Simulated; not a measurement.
All-electron atom: the francium ion Fr7+ in [Hg] (the NIST ground configuration). Method: scalar-relativistic Kohn-Sham, r2SCAN, spin-unpolarised, spherical densities, finite nucleus; meta-GGA in the generalised Kohn-Sham scheme; Fermi nuclear charge, rms radius 5.6951 fm; computed with a radial shooting solver on a logarithmic mesh with Libxc functionals.

X-ray form factor f0, the Fourier transform of the density (f0(0) = 80):

sin(theta)/lambda (1/angstrom)  f0 (electrons)
0.05                                    79.462
0.1                                     77.908
0.15                                    75.502
0.2                                     72.470
0.25                                    69.060
0.3                                     65.492
0.4                                     58.531
0.5                                     52.355
0.6                                     47.130
0.8                                     39.016
1                                       32.885
1.25                                    26.783
1.5                                     22.045
2                                       16.277

Time and hardware: the calculation behind this took 0.1 s of wall time on one thread (processor not recorded).
